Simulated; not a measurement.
Input and output for C6H8CuO10²⁻ (relaxed from a model of trans-[Cu(MeOH)2(ox)2]2-, whose bonding it doesn't keep).

```yaml
crystal:
  periodic: [false, false, false]
  atoms:
    - {symbol: C, position_ang: [0.573378, -0.537970, 4.181882]}
    - {symbol: C, position_ang: [-0.539314, 0.598244, -4.175932]}
    - {symbol: C, position_ang: [1.952011, 2.086300, -0.775068]}
    - {symbol: C, position_ang: [2.090064, 1.942352, 0.786656]}
    - {symbol: C, position_ang: [-1.768434, -1.743075, 0.776850]}
    - {symbol: C, position_ang: [-1.726322, -1.779267, -0.793734]}
    - {symbol: Cu, position_ang: [0.147226, 0.138664, -0.001405]}
    - {symbol: O, position_ang: [-0.806176, -0.749692, 4.058268]}
    - {symbol: O, position_ang: [-0.743200, -0.783766, -4.067658]}
    - {symbol: O, position_ang: [1.078367, 1.275920, -1.308094]}
    - {symbol: O, position_ang: [2.631768, 2.905036, -1.400574]}
    - {symbol: O, position_ang: [2.905642, 2.620526, 1.417961]}
    - {symbol: O, position_ang: [1.278370, 1.065994, 1.313165]}
    - {symbol: O, position_ang: [-0.940269, -0.883210, 1.316711]}
    - {symbol: O, position_ang: [-2.535506, -2.474158, 1.404033]}
    - {symbol: O, position_ang: [-2.452475, -2.546488, -1.426443]}
    - {symbol: O, position_ang: [-0.867728, -0.945797, -1.327421]}
    - {symbol: H, position_ang: [-0.974525, -0.843885, 3.078839]}
    - {symbol: H, position_ang: [0.786281, -0.059651, 5.170429]}
    - {symbol: H, position_ang: [0.994633, 0.123797, 3.388376]}
    - {symbol: H, position_ang: [1.183712, -1.488058, 4.167493]}
    - {symbol: H, position_ang: [-0.831837, -0.963901, -3.089779]}
    - {symbol: H, position_ang: [-0.071514, 0.825607, -5.166245]}
    - {symbol: H, position_ang: [0.127926, 1.012752, -3.383454]}
    - {symbol: H, position_ang: [-1.492066, 1.203747, -4.144885]}
basis:
  gaussian: {orbitals: 6-31G, nuclear_model: gaussian}
total_charge: -2
magnetization: {spin_polarized: true, initial_magnetization: 1}
hamiltonian: {xc: {name: BLYP}}
scf: {lower_state_search: off}
output: {forces: true}
```

```sh
$ dft run in.yaml --threads 2 --pin off --events-out ev --progress --plain --max-ram 32768MiB --backend cuda --devices 0, --max-vram 18GiB
```

Output, abridged:

```
Functional definition: BLYP
2659 factors; their error is unknown
mean field evaluation 1: about -71152.9617 eV, gradient 2.7e2 eV
mean field evaluation 2: about -67674.9220 eV, gradient 5.6e2 eV
mean field evaluation 4: about -71371.7020 eV, gradient 1.4e2 eV
mean field evaluation 8: about -71449.2134 eV, gradient 8.1e0 eV
mean field evaluation 16: about -71449.4315 eV, gradient 4.8e-2 eV
mean field evaluation 32: about -71449.2314 eV, gradient 7.2e-6 eV
a density is far from that of the atoms, so the factors are made again for it
2253 factors; integrals over basis functions are off by at most 8.3e-5 eV
mean field -71449.22933733 eV, -2625.7107481198 hartree, gradient 1.7e-6 eV, S^2 0.751244; 0 other end points of the search recorded, 0 dependent functions left out
reference -71449.22981059 eV, -2625.7107655118 hartree; 78, 77 occupied and 111, 112 virtual orbitals, 2253 factors
Total energy: -71449.22981059 eV, -2625.7107655118 hartree
Atom 0 at     0.573378    -0.537970     4.181882 Å, force     2.082426     0.395272     0.437431 eV/Å
Atom 1 at    -0.539314     0.598244    -4.175932 Å, force     0.382234     2.089240    -0.415171 eV/Å
Atom 2 at     1.952011     2.086300    -0.775068 Å, force     0.154241    -0.146286     1.619847 eV/Å
Atom 3 at     2.090064     1.942352     0.786656 Å, force    -0.140089     0.160798    -1.620531 eV/Å
Atom 4 at    -1.768434    -1.743075     0.776850 Å, force     0.090849     0.030798    -1.697365 eV/Å
Atom 5 at    -1.726322    -1.779267    -0.793734 Å, force     0.024438     0.084175     1.697493 eV/Å
Atom 6 at     0.147226     0.138664    -0.001405 Å, force    -0.000865    -0.000920    -0.000409 eV/Å
Atom 7 at    -0.806176    -0.749692     4.058268 Å, force    -1.341397    -0.165877     0.124528 eV/Å
Atom 8 at    -0.743200    -0.783766    -4.067658 Å, force    -0.159445    -1.341785    -0.139217 eV/Å
Atom 9 at     1.078367     1.275920    -1.308094 Å, force    -1.546408    -1.463053    -0.445550 eV/Å
Atom 10 at     2.631768     2.905036    -1.400574 Å, force     1.260680     1.515538    -1.135477 eV/Å
Atom 11 at     2.905642     2.620526     1.417961 Å, force     1.510338     1.257878     1.146634 eV/Å
Atom 12 at     1.278370     1.065994     1.313165 Å, force    -1.463152    -1.550067     0.434406 eV/Å
Atom 13 at    -0.940269    -0.883210     1.316711 Å, force     1.414209     1.461336     0.438099 eV/Å
Atom 14 at    -2.535506    -2.474158     1.404033 Å, force    -1.431731    -1.374347     1.161029 eV/Å
Atom 15 at    -2.452475    -2.546488    -1.426443 Å, force    -1.364699    -1.432477    -1.171004 eV/Å
Atom 16 at    -0.867728    -0.945797    -1.327421 Å, force     1.458560     1.420790    -0.426832 eV/Å
Atom 17 at    -0.974525    -0.843885     3.078839 Å, force    -0.405944    -0.102744    -0.415092 eV/Å
Atom 18 at     0.786281    -0.059651     5.170429 Å, force    -0.085041    -0.090280    -0.191112 eV/Å
Atom 19 at     0.994633     0.123797     3.388376 Å, force    -0.104496    -0.155466     0.212574 eV/Å
Atom 20 at     1.183712    -1.488058     4.167493 Å, force    -0.118236     0.125982    -0.004455 eV/Å
Atom 21 at    -0.831837    -0.963901    -3.089779 Å, force    -0.098958    -0.410763     0.410027 eV/Å
Atom 22 at    -0.071514     0.825607    -5.166245 Å, force    -0.087438    -0.087770     0.190730 eV/Å
Atom 23 at     0.127926     1.012752    -3.383454 Å, force    -0.156756    -0.102266    -0.212211 eV/Å
Atom 24 at    -1.492066     1.203747    -4.144885 Å, force     0.126679    -0.117705     0.001630 eV/Å
Dipole moment:     0.073917     0.074034     0.001202 e Å
Checks for a lower state left out: stability, starts, cluster_reference, orbital_swaps, neighbouring_geometries, increment
```

Hardware: 2 threads of AMD EPYC 7R13 on a shared host and a share (18 GiB) of an NVIDIA H100 80GB HBM3. Wall time 19 s, peak host memory 0.89 GiB.

The 6-31G sets use Cartesian d functions. A multiply charged anion in the gas phase is held together partly by the finite basis. The highest occupied level of an anion often lies above zero with these methods, and sets without diffuse functions describe the outer electron poorly.

The dipole of an ion depends on the origin.
